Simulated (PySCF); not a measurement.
Computed structure and properties of Sm(NC)3

System: Sm(NC)3 (singlet in the valence; each metal's 4f electrons, 5 of them, lie in its core potential, out of spins and levels); start: template (D3h). Method: PySCF 2.14.0, RKS PBE, Sm lcecp-1-SVP with ECP51, N def2-SVP, C def2-SVP; non-relativistic Hamiltonian with scalar-relativistic core potentials where named; density fitting; no spin-orbit coupling.

Input of the relaxation:

```python
mol = gto.M(atom='''
Sm    -0.00000     0.00000     0.00000
N      2.37846     0.00001    -0.00000
C      3.55845     0.00001    -0.00000
N     -1.18924     2.05980    -0.00000
C     -1.77923     3.08171    -0.00000
N     -1.18922    -2.05981     0.00000
C     -1.77922    -3.08172     0.00000''',
    basis={'Sm': 'lcecp-1-SVP', 'N': 'def2-SVP', 'C': 'def2-SVP'},
    ecp={'Sm': 'lcecp-1-SVP'},
    charge=0, spin=0)
mf = dft.RKS(mol, xc='PBE')
mf.grids.atom_grid = (50, 194)  # f atoms: unpruned, at least (60, 302)
mf = mf.density_fit()  # fitting sets: Sm AutoAux, N def2-universal-JKFIT, C def2-universal-JKFIT
mf.conv_tol = 1e-08; mf.max_cycle = 55
mf.kernel(dm0)  # dm0: converged density of the start geometry
# quasi-Newton relaxation in Cartesian coordinates to a largest gradient under 0.00045 Eh/bohr, steps kept in the point group
```

Run from Python with OMP_NUM_THREADS=2; the lines above give its settings. Where DIIS fails, smearing, a level shift and second-order steps follow.
It took 21 s on 2 threads of Arm Neoverse V2 (shared host), from the converged density of the start.

Course of the relaxation:

```tsv
step	energy above end (eV)	largest force component within the symmetry (eV/Å)
0	0.3373	3.430
1	0.1404	1.928
2	0.0174	0.656
3	0.0001	0.043
4	0.0000	0.002
```

Relaxed geometry (D3h):

```xyz
7

Sm    0.0000    0.0000    0.0000
N     2.2569    0.0000    0.0000
C     3.4568    0.0000    0.0000
N    -1.1284    1.9545    0.0000
C    -1.7284    2.9937    0.0000
N    -1.1284   -1.9545    0.0000
C    -1.7284   -2.9937    0.0000
```

| contact | Å |
| --- | --- |
| Sm1–N2 (NC) | 2.257 |
| Sm1–N4 (NC) | 2.257 |
| Sm1–N6 (NC) | 2.257 |

On the finer grid (75, 302):

The HOMO is -7.12 eV and the LUMO is -4.29 eV. The dipole about the centre of mass is 0.00 D, the set of Mulliken populations of Sm1 outside the core potential is s 2.22, p 6.27, d 1.22, f 0.06 and the D3(BJ) dispersion energy (not in the energies) is -0.177 eV.

```csv
atom,Mulliken (e),Löwdin (e),spin (e)
Sm1,1.22,0.82,0.00
N2,-0.28,-0.21,0.00
C3,-0.13,-0.06,0.00
N4,-0.28,-0.21,0.00
C5,-0.13,-0.06,0.00
N6,-0.28,-0.21,0.00
C7,-0.13,-0.06,0.00
```

The 4f levels lie in the core potential and are missing. Their spin isn't counted.

On the grid (50, 194), as all that follows. Harmonic modes: 1 unstable but soft, so probably a saddle point, though modes this soft are near the noise (counted below −25 cm⁻¹); lowest -35 cm⁻¹ (negative: unstable), highest 2054 cm⁻¹, zero-point energy 0.507 eV.

Taking off one NC (charge -1, singlet; the rest: singlet) in vacuum, both parts rigid, costs 8.78 eV; the small basis without counterpoise inflates it. Most of it is the attraction of opposite charges; other ways to part are cheaper, and one spin state was tried for the rest.

Rigid scan of NC along the line from its metal, all other atoms held (where the atom bridges, its other bond changes as well):

distance to N2 (Å), energy (eV) and a bar:
```
     1.96      0.874 ########
     2.06      0.337 ###
     2.16      0.073 #
     2.26      0.000 
     2.36      0.057 #
     2.46      0.200 ##
     2.66      0.632 ######
     2.96      1.390 #############
     3.36      2.302 ######################
     3.86      3.126 ##############################
```

One start shape was tried, so this needn't be the lowest isomer.

An lcecp potential fixes the number of 4f electrons, so in runs with it no electron can move into or out of that shell.
